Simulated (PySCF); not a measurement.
All values below come from PySCF 2.14.0 with TPSSh-D3(BJ)/def2-TZVP // B3LYP-D3(BJ)/def2-TZVP.

```python
import json, numpy as np
from pyscf import gto, dft
from fastk import lowrank_exchange
atoms = """
C      0.992670    -0.284167     0.035302
N     -0.271013    -0.886652     0.516788
C     -0.992915     0.283747    -0.031604
N      0.269431     0.880355    -0.523298
H      1.522305    -0.870915    -0.723081
H      1.692993    -0.045652     0.843350
H     -0.502636    -1.751903     0.046297
H     -1.510259     0.870537     0.735413
H     -1.704161     0.051912    -0.831801
H      0.503584     1.752736    -0.067365
"""
def scf(charge, spin, dm0=None):
    mol = gto.M(atom=atoms, basis='def2-tzvp', ecp={}, charge=charge, spin=spin, verbose=4, max_memory=5040)
    mf = dft.KS(mol, xc='tpssh').density_fit(auxbasis="def2-universal-jkfit")
    mf.disp = 'd3bj'
    mf.grids.level = 3
    mf.conv_tol = 1e-8
    mf.max_cycle = 60
    mf.kernel(dm0)
    if not mf.converged:
        mf = mf.newton().run(mf.mo_coeff, mf.mo_occ).undo_soscf()
    return mf
mf = scf(0, 0)
lowrank_exchange(mf)  # same exchange matrices as the stock routine, built faster for response steps
e, occ = np.ravel(mf.mo_energy), np.ravel(mf.mo_occ)
ev = 27.211386245988
occupied, empty = np.sort(e[occ > 0]) * ev, np.sort(e[occ == 0]) * ev
print("highest occupied levels (eV):", np.round(occupied[-6:], 3))
print("lowest empty levels (eV):", np.round(empty[:6], 3))
res = dict(converged=bool(mf.converged), energy=mf.e_tot, dispersion=float(mf.get_dispersion()) if mf.do_disp() else 0.0, nlc=bool(mf.do_nlc()), nao=mf.mol.nao, cycles=mf.cycles,
           occupied=occupied[-8:].tolist(), empty=empty[:8].tolist(), dipole=mf.dip_moment().tolist(), s2=float(mf.spin_square()[0]),
           mulliken=mf.mulliken_pop(verbose=3)[1].tolist(), meta_lowdin=mf.mulliken_meta(verbose=3)[1].tolist())
mf.grids = dft.gen_grid.Grids(mf.mol).set(level=2).build()  # coarser grid for the response steps
for singlet, n in ((True, 6), (False, 3)):
    td = mf.TDA(); td.singlet = singlet; td.nstates = n; td.conv_tol = 1e-4; td.kernel(); td.analyze(verbose=3)
    res["singlets" if singlet else "triplets"] = dict(e=(td.e * ev).tolist(), converged=np.ravel(td.converged).tolist(), f=td.oscillator_strength().tolist() if singlet else None)
dm = mf.make_rdm1()
res["vertical"] = []
for charge, spin in [(1, 1)]:
    ion = scf(charge, spin, np.array([dm / 2, dm / 2]) if dm.ndim == 2 else dm.sum(0))
    res["vertical"].append(dict(charge=charge, spin=spin, energy=ion.e_tot, converged=bool(ion.converged), s2=float(ion.spin_square()[0]), homo=float(np.ravel(ion.mo_energy)[np.ravel(ion.mo_occ) > 0].max() * ev)))
json.dump(res, open("result.json", "w"))
```

Output (fastk is a local helper that only speeds up exchange builds; the second block of atomic charges is the meta-Löwdin one):

```
nuclear repulsion = 130.197216713822
number of shells = 68
number of NR pGTOs = 232
number of NR cGTOs = 160
basis = def2-tzvp
ecp = {}

******** <class 'pyscf.df.df_jk.DFRKS'> ********
method = DFRKS
initial guess = minao
damping factor = 0
level_shift factor = 0
DIIS = <class 'pyscf.scf.diis.CDIIS'>
diis_start_cycle = 1
diis_space = 8
diis_damp = 0
SCF conv_tol = 1e-08
SCF conv_tol_grad = None
SCF max_cycles = 60
direct_scf = False
XC library pyscf.dft.libxc version 7.1.2
    S. Lehtola, C. Steigemann, M. J. T. Oliveira, and M. A. L. Marques,  SoftwareX 7, 1–5 (2018)
XC functionals = tpssh
    V. N. Staroverov, G. E. Scuseria, J. Tao, and J. P. Perdew,  J. Chem. Phys. 119, 12129 (2003)
radial grids:
    Treutler-Ahlrichs [JCP 102, 346 (1995); DOI:10.1063/1.469408] (M4) radial grids

becke partition: Becke, JCP 88, 2547 (1988); DOI:10.1063/1.454033
grids dens level: 3
symmetrized grids: False
small_rho_cutoff = 0
Initial guess from minao.
tot grids = 114888
******** <class 'pyscf.df.df.DF'> ********
auxbasis = def2-universal-jkfit
Calc dispersion correction with DFTD3.
Parameters: xc=tpssh, version=d3bj, atm=False
init E= -189.69265984606
  HOMO = -0.253639814785437  LUMO = -0.00769096541566354  gap/eV = 6.69261
cycle= 1 E= -189.322747102074  delta_E= 0.37  |g|= 0.396  |ddm|=  2.2
  HOMO = -0.128420800103619  LUMO = 0.0468793863956159  gap/eV = 4.77016
cycle= 2 E= -189.289681544135  delta_E= 0.0331  |g|= 0.562  |ddm|= 1.14
  HOMO = -0.194715805843522  LUMO = 0.0346742858157732  gap/eV = 6.24202
cycle= 3 E= -189.357708921992  delta_E= -0.068  |g|= 0.0633  |ddm|= 0.741
  HOMO = -0.1948945194206  LUMO = 0.0347359734866307  gap/eV = 6.24856
cycle= 4 E= -189.358484312738  delta_E= -0.000775  |g|= 0.0132  |ddm|= 0.0462
  HOMO = -0.193994017500309  LUMO = 0.0351077050028034  gap/eV = 6.23418
cycle= 5 E= -189.358512813967  delta_E= -2.85e-05  |g|= 0.00747  |ddm|= 0.0136
  HOMO = -0.194424175065379  LUMO = 0.0348855617413735  gap/eV = 6.23984
cycle= 6 E= -189.358525329873  delta_E= -1.25e-05  |g|= 0.000442  |ddm|= 0.00545
  HOMO = -0.194393261701144  LUMO = 0.0348982604188272  gap/eV = 6.23934
cycle= 7 E= -189.358525374161  delta_E= -4.43e-08  |g|= 7.62e-05  |ddm|= 0.000422
  HOMO = -0.194389327131972  LUMO = 0.0349012931904176  gap/eV = 6.23932
cycle= 8 E= -189.358525375428  delta_E= -1.27e-09  |g|= 2.34e-05  |ddm|= 8.16e-05
  HOMO = -0.194390294021218  LUMO = 0.0349006403401147  gap/eV = 6.23932
Extra cycle  E= -189.358525375219  delta_E= 2.09e-10  |g|= 3.97e-05  |ddm|= 4.96e-05
converged SCF energy = -189.358525375219
highest occupied levels (eV): [-11.21  -10.558  -9.45   -9.038  -7.088  -5.29 ]
lowest empty levels (eV): [0.95  0.977 2.098 2.164 2.962 3.39 ]
Calc dispersion correction with DFTD3.
Parameters: xc=tpssh, version=d3bj, atm=False
Dipole moment(X, Y, Z, Debye):  0.00567,  0.01908, -0.00590
 ** Mulliken atomic charges  **
charge of    0C =     -0.02729
charge of    1N =     -0.34654
charge of    2C =     -0.02731
charge of    3N =     -0.34636
charge of    4H =      0.08851
charge of    5H =      0.08799
charge of    6H =      0.19749
charge of    7H =      0.08790
charge of    8H =      0.08861
charge of    9H =      0.19700
 ** Mulliken atomic charges  **
charge of    0C =      0.00638
charge of    1N =     -0.40712
charge of    2C =      0.00637
charge of    3N =     -0.40730
charge of    4H =      0.09410
charge of    5H =      0.09370
charge of    6H =      0.21325
charge of    7H =      0.09371
charge of    8H =      0.09410
charge of    9H =      0.21281
tot grids = 76632

******** <class 'pyscf.tdscf.rks.TDA'> for <class 'pyscf.df.df_jk.DFRKS'> ********
nstates = 6 singlet
deg_eia_thresh = 1.000e-03
wfnsym = None
conv_tol = 0.0001
eigh lindep = 1e-12
eigh level_shift = 0
eigh max_cycle = 100

Excitation energies (eV)
[5.67890459 5.78924666 6.85517345 6.88125383 7.49678122 7.5685759 ]

** Singlet excitation energies and oscillator strengths **
Excited State   1:      5.67890 eV    218.32 nm  f=0.0137
Excited State   2:      5.78925 eV    214.16 nm  f=0.0000
Excited State   3:      6.85517 eV    180.86 nm  f=0.0000
Excited State   4:      6.88125 eV    180.18 nm  f=0.0000
Excited State   5:      7.49678 eV    165.38 nm  f=0.0000
Excited State   6:      7.56858 eV    163.81 nm  f=0.0393

******** <class 'pyscf.tdscf.rks.TDA'> for <class 'pyscf.df.df_jk.DFRKS'> ********
nstates = 3 triplet
deg_eia_thresh = 1.000e-03
wfnsym = None
conv_tol = 0.0001
eigh lindep = 1e-12
eigh level_shift = 0
eigh max_cycle = 100

Excitation energies (eV)
[5.41776155 5.49778981 6.52604384]

** Triplet excitation energies and oscillator strengths **
Excited State   1:      5.41776 eV    228.85 nm  f=0.0000
Excited State   2:      5.49779 eV    225.52 nm  f=0.0000
Excited State   3:      6.52604 eV    189.98 nm  f=0.0000

nuclear repulsion = 130.197216713822
number of shells = 68
number of NR pGTOs = 232
number of NR cGTOs = 160
basis = def2-tzvp
ecp = {}

******** <class 'pyscf.df.df_jk.DFUKS'> ********
method = DFUKS
initial guess = minao
damping factor = 0
level_shift factor = 0
DIIS = <class 'pyscf.scf.diis.CDIIS'>
diis_start_cycle = 1
diis_space = 8
diis_damp = 0
SCF conv_tol = 1e-08
SCF conv_tol_grad = None
SCF max_cycles = 60
direct_scf = False
number electrons alpha = 16  beta = 15
XC library pyscf.dft.libxc version 7.1.2
    S. Lehtola, C. Steigemann, M. J. T. Oliveira, and M. A. L. Marques,  SoftwareX 7, 1–5 (2018)
XC functionals = tpssh
    V. N. Staroverov, G. E. Scuseria, J. Tao, and J. P. Perdew,  J. Chem. Phys. 119, 12129 (2003)
radial grids:
    Treutler-Ahlrichs [JCP 102, 346 (1995); DOI:10.1063/1.469408] (M4) radial grids

becke partition: Becke, JCP 88, 2547 (1988); DOI:10.1063/1.454033
grids dens level: 3
symmetrized grids: False
small_rho_cutoff = 0
tot grids = 114888
******** <class 'pyscf.df.df.DF'> ********
auxbasis = def2-universal-jkfit
Calc dispersion correction with DFTD3.
Parameters: xc=tpssh, version=d3bj, atm=False
init E= -189.358525375219
  alpha nocc = 16  HOMO = -0.194389961301141  LUMO = 0.0349010920771312
  beta  nocc = 15  HOMO = -0.260482003847805  LUMO = -0.194389961301148

WARN: HOMO -0.194389961301141 >= LUMO -0.194389961301148

cycle= 1 E= -189.018131191565  delta_E= 0.34  |g|= 0.268  |ddm|= 0.648
  alpha nocc = 16  HOMO = -0.553700779274084  LUMO = -0.220869073221543
  beta  nocc = 15  HOMO = -0.600165938030681  LUMO = -0.486719664746996
  HOMO = -0.553700779274  LUMO = -0.486719664747  gap/eV = 1.82265
cycle= 2 E= -188.991575725018  delta_E= 0.0266  |g|= 0.396  |ddm|= 0.622
  alpha nocc = 16  HOMO = -0.490624971532846  LUMO = -0.183618050100215
  beta  nocc = 15  HOMO = -0.513400380280011  LUMO = -0.417829229545148
  HOMO = -0.490624971533  LUMO = -0.417829229545  gap/eV = 1.98087
cycle= 3 E= -189.058969714303  delta_E= -0.0674  |g|= 0.0415  |ddm|= 0.236
  alpha nocc = 16  HOMO = -0.482966998339698  LUMO = -0.173902286855538
  beta  nocc = 15  HOMO = -0.50388619886057  LUMO = -0.406428213642556
  HOMO = -0.48296699834  LUMO = -0.406428213643  gap/eV = 2.08273
cycle= 4 E= -189.059535931176  delta_E= -0.000566  |g|= 0.027  |ddm|= 0.0386
  alpha nocc = 16  HOMO = -0.482732878631829  LUMO = -0.174424871398916
  beta  nocc = 15  HOMO = -0.500986627157587  LUMO = -0.404039822440204
  HOMO = -0.482732878632  LUMO = -0.40403982244  gap/eV = 2.14135
cycle= 5 E= -189.059857523404  delta_E= -0.000322  |g|= 0.00614  |ddm|= 0.0166
  alpha nocc = 16  HOMO = -0.48326593135809  LUMO = -0.174455996523228
  beta  nocc = 15  HOMO = -0.500777272978631  LUMO = -0.403740724092422
  HOMO = -0.483265931358  LUMO = -0.403740724092  gap/eV = 2.16399
cycle= 6 E= -189.059836048926  delta_E= 2.15e-05  |g|= 0.00958  |ddm|= 0.0097
  alpha nocc = 16  HOMO = -0.483480307243319  LUMO = -0.174481173394279
  beta  nocc = 15  HOMO = -0.500775810589857  LUMO = -0.403693605923557
  HOMO = -0.483480307243  LUMO = -0.403693605924  gap/eV = 2.17111
cycle= 7 E= -189.059877728366  delta_E= -4.17e-05  |g|= 0.00211  |ddm|= 0.00742
  alpha nocc = 16  HOMO = -0.483747174599053  LUMO = -0.174581015533776
  beta  nocc = 15  HOMO = -0.500847569320669  LUMO = -0.403688113567064
  HOMO = -0.483747174599  LUMO = -0.403688113567  gap/eV = 2.17852
cycle= 8 E= -189.059880503497  delta_E= -2.78e-06  |g|= 0.000287  |ddm|= 0.00202
  alpha nocc = 16  HOMO = -0.483759765655492  LUMO = -0.174590317965878
  beta  nocc = 15  HOMO = -0.500858206142922  LUMO = -0.403673585274689
  HOMO = -0.483759765655  LUMO = -0.403673585275  gap/eV = 2.17926
cycle= 9 E= -189.059880624602  delta_E= -1.21e-07  |g|= 5.64e-05  |ddm|= 0.000581
  alpha nocc = 16  HOMO = -0.4837508151886  LUMO = -0.174589902917876
  beta  nocc = 15  HOMO = -0.500850776449369  LUMO = -0.403667414817946
  HOMO = -0.483750815189  LUMO = -0.403667414818  gap/eV = 2.17918
cycle= 10 E= -189.059880628022  delta_E= -3.42e-09  |g|= 1.32e-05  |ddm|= 9.81e-05
  alpha nocc = 16  HOMO = -0.483752102013753  LUMO = -0.174590029399405
  beta  nocc = 15  HOMO = -0.500852599103375  LUMO = -0.40366872255148
  HOMO = -0.483752102014  LUMO = -0.403668722551  gap/eV = 2.17918
Extra cycle  E= -189.059880628123  delta_E= -1.01e-10  |g|= 8.37e-06  |ddm|= 1.6e-05
converged SCF energy = -189.059880628123  <S^2> = 0.75501905  2S+1 = 2.0050128
```

Cost: around 7 core-minutes (rough).
